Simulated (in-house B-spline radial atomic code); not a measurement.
Inner levels of dubnium as electrons are removed. A shift is the extra binding of the orbital against the neutral atom ([Rn] 5f14 6d3 7s2). Computed with a radial B-spline atomic code at the basis-set limit: non-relativistic Hartree-Fock, average of the configuration, point nuclei.

For ions that NIST doesn't list, the configuration is carried over from the isoelectronic series.

This level leaves out relativity, spin-orbit splitting included, which matters for heavy ions.

| ion | configuration | shift of 1s (eV) | shift of 3p (eV) | shift of 4f (eV) | radius of 1s (bohr) | radius of 3p (bohr) | radius of 4f (bohr) | Σ<r²> (bohr²) | change of density at nucleus (bohr⁻³) |
| --- | --- | --- | --- | --- | --- | --- | --- | --- | --- |
| Db35+ | [Xe] 4f14 5d2 | 1122.19 | 1104.41 | 1067.65 | 0.014388 | 0.13931 | 0.27053 | 7.0236 | 315.75 |
| Db36+ | [Xe] 4f14 5d1 | 1175.8 | 1154.91 | 1115.29 | 0.014388 | 0.13929 | 0.27009 | 6.597 | 361.2 |
| Db37+ | [Xe] 4f14 | 1230.14 | 1206.03 | 1163.44 | 0.014388 | 0.13926 | 0.26965 | 6.1804 | 407.64 |
| Db38+ | [Kr] 4d10 4f14 5s2 5p5 | 1287.29 | 1257.99 | 1212.79 | 0.014388 | 0.13925 | 0.2692 | 5.7905 | 458.09 |
| Db39+ | [Kr] 4d10 4f14 5s2 5p4 | 1345.1 | 1310.46 | 1262.57 | 0.014388 | 0.13923 | 0.26874 | 5.4078 | 509.43 |
| Db40+ | [Kr] 4d10 4f14 5s2 5p3 | 1403.56 | 1363.43 | 1312.78 | 0.014388 | 0.13921 | 0.26827 | 5.0323 | 561.64 |
| Db41+ | [Kr] 4d10 4f14 5s2 5p2 | 1462.67 | 1416.9 | 1363.42 | 0.014388 | 0.13919 | 0.2678 | 4.6638 | 614.71 |
| Db42+ | [Kr] 4d10 4f14 5s2 5p1 | 1522.43 | 1470.86 | 1414.48 | 0.014388 | 0.13917 | 0.26733 | 4.302 | 668.66 |

Run times: 9 timed runs behind this needed 0.07 to 0.21 s of wall time each (median 0.11 s), on one thread (processor not recorded).
